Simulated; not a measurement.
Program: an electronic-structure code.

input.yaml

```yaml
crystal:
  periodic: [false, false, false]
  atoms:
    - { symbol: Sn, position_ang: [0.549292, 0.0, -0.136867] }
    - { symbol: Cl, position_ang: [0.644756, 0.0, 2.171849] }
    - { symbol: Cl, position_ang: [2.697218, 0.0, -0.988642] }
    - { symbol: Cl, position_ang: [-0.564655, 1.887325, -0.866136] }
    - { symbol: Cl, position_ang: [-0.564655, -1.887325, -0.866136] }
    - { symbol: H, position_ang: [-3.361371, 0.0, 1.353705] }
    - { symbol: H, position_ang: [-2.955786, 0.0, 1.980728] }
basis:
  gaussian: { orbitals: def2-SVP }
hamiltonian:
  xc: hf
neb:
  order_check: false
  images: 7
  f_tol: 0.05
  max_iterations: 8
  spring: 20.0
  final_atoms:
    - { symbol: H, position_ang: [-1.76398149, -3.0e-08, 4.09356497] }
    - { symbol: H, position_ang: [-1.64202279, 1.7e-07, 0.21869581] }
    - { symbol: Cl, position_ang: [-0.43210906, -1.87383272, -2.24976923] }
    - { symbol: Cl, position_ang: [-0.43210899, 1.87383228, -2.24976903] }
    - { symbol: Cl, position_ang: [1.70772827, 1.1e-07, 0.1948265] }
    - { symbol: Cl, position_ang: [-0.6332767, -2.0e-08, 3.51146957] }
    - { symbol: Sn, position_ang: [-0.35943024, 2.1e-07, -0.8705176] }
  initial_path: idpp
```

Command:

```bash
$ dft run input.yaml --threads 2 --pin off --max-ram 3072MiB --backend cpu --events-out ev --progress --plain --runs-dir out
```

Q: What does the program answer?

A: The input was rejected before any iteration.

```
Error: 4 input errors — fix all and re-run
  1. invalid value for `neb.final_atoms`: atom 0 is H but atom 0 of crystal.atoms is Sn — the final endpoint must list the same atoms in the same order
  2. invalid value for `neb.final_atoms`: atom 1 is H but atom 1 of crystal.atoms is Cl — the final endpoint must list the same atoms in the same order
  3. invalid value for `neb.final_atoms`: atom 5 is Cl but atom 5 of crystal.atoms is H — the final endpoint must list the same atoms in the same order
  4. invalid value for `neb.final_atoms`: atom 6 is Sn but atom 6 of crystal.atoms is H — the final endpoint must list the same atoms in the same order
```

Cost: the run behind this (7 atoms in its input) lasted 0.03 s of wall time on 2 threads of Arm Neoverse N1. The host was shared with other jobs. The program was a development build.
